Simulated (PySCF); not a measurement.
Polarisability and C₆ of Rn (radon, neutral)

[Rn], closed-shell 1S. Calculation: PySCF 2.14, in aug-cc-pVTZ-DK3; scalar relativity by spin-free X2C-1e. Coupled (time-dependent) response in atomic units; α is the mean over directions.

```csv
method,mean α (bohr³),C₆ (like pair),S(−4)
UHF,32.55,391.9,169.1
PBE,35.38,434.3,214.8
```

S(−4) is the Cauchy moment in α(ω) = α(0) + S(−4) ω² + …

Reference α: 35 ± 2 bohr³ (recommended; Schwerdtfeger and Nagle, table of static dipole polarizabilities (2023 update)). Published C₆: 408.0 (Gould and Bucko (2016)).

α(iu) at UHF:

```
u (hartree)  α(iu) (bohr³)
          0          32.55
     0.0500          32.13
      0.100          30.97
      0.200          27.19
      0.300          22.86
      0.500          15.70
      0.750          10.23
       1.00          7.131
       1.50          4.075
       2.00          2.683
       3.00          1.454
       5.00         0.6345
```

A single London oscillator, α(iu) = α/(1 + u²/ω²), gives C₆ = (3/4) ω α². Matching the computed C₆ needs ω = 4 × 391.9 / (3 × 32.55²) = 0.493 hartree.

Spin-orbit coupling, which splits the p, d and f shells strongly at this Z, is absent.
